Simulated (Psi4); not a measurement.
I₄Zr, triplet, geometry from GFN2-xTB (such geometries of metal compounds can be far from the true shape) (an excited state: Zr(IV) is d⁰, so the ground state is a closed-shell singlet) (all electrons, no relativity).

Input for Psi4:
```
memory 2 GB

molecule mol {
0 3
Zr   -0.000000   -0.000000   -0.000000
I     2.228370   -0.662210   -1.642873
I     0.882266    0.411365    2.674990
I    -1.222008    2.379867   -0.972683
I    -1.888628   -2.129022   -0.059434
}

set {
  basis 3-21g
  reference uks
  scf_type pk
}

energy('pbe')
print_variables()
```

What does this run give for the <S^2>, nuclear repulsion energy, number of basis functions?


<S^2>: 2.003
nuclear repulsion energy: 3495.0427 Eh
number of basis functions: 171

The <S^2> belongs to the state on which the SCF converged, which isn't shown to be the lowest triplet. The other two values depend only on the geometry and the basis.
